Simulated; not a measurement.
The structure below was handed to an optimiser as a first guess. C2H9ClSi2 (intended: SMILES C[C@@H]([SiH3])[SiH2]Cl), force-field geometry of the drawing.

```xyz
14

C     -0.2744     1.5284     0.1078
C      0.1047     0.0956     0.4755
Si    -1.3788    -1.0386     0.3194
Si     1.4755    -0.5391    -0.6356
Cl     3.2052     0.6092    -0.3608
H      0.6022     2.1994     0.2300
H     -0.6282     1.5869    -0.9444
H     -1.0808     1.8936     0.7790
H      0.4602     0.0674     1.5269
H     -0.9945    -2.4059     0.7004
H     -2.4500    -0.5675     1.2095
H     -1.8592    -1.0324    -1.0705
H      1.0482    -0.4574    -2.0403
H      1.7699    -1.9395    -0.2969
```
Charge 0, spin multiplicity 1.

**Question.** Describe the outcome of relaxing it with PBE0-D3(BJ)/def2-TZVP, restricted.

**Answer.** After 10 energy evaluations the energy has fallen by 1.63 kcal/mol and the intended bonds are there. The end point (C1): minimum.

Final geometry:
Bonds (Å): C1–C2 1.535, C1–H6 1.093, C1–H7 1.094, C1–H8 1.093, C2–Si3 1.881, C2–Si4 1.862, C2–H9 1.098, Si3–H10 1.487, Si3–H11 1.488, Si3–H12 1.488, Si4–Cl5 2.064, Si4–H13 1.484, Si4–H14 1.483; angles (°): C2–C1–H6 111.5, C2–C1–H7 111.2, C2–C1–H8 111.4, H6–C1–H7 107.4, H6–C1–H8 107.7, H7–C1–H8 107.4, C1–C2–Si3 111.1, C1–C2–Si4 112.3, C1–C2–H9 110.1, Si3–C2–Si4 110.9, Si3–C2–H9 106.0, Si4–C2–H9 106.0, C2–Si3–H10 111.1, C2–Si3–H11 109.5, C2–Si3–H12 109.9, H10–Si3–H11 109.1, H10–Si3–H12 108.7, H11–Si3–H12 108.5, C2–Si4–Cl5 110.0, C2–Si4–H13 110.8, C2–Si4–H14 111.5, Cl5–Si4–H13 107.0, Cl5–Si4–H14 107.3, H13–Si4–H14 110.2.

Bonds are judged by distance (1.2 times the sum of covalent radii, 1.32 for bridging hydrogen, 1.5 where pieces are held stiffly; atoms across a flat four-ring of two O, N, S or halogen bridges, and doubly bridged s-block atoms, are not joined).
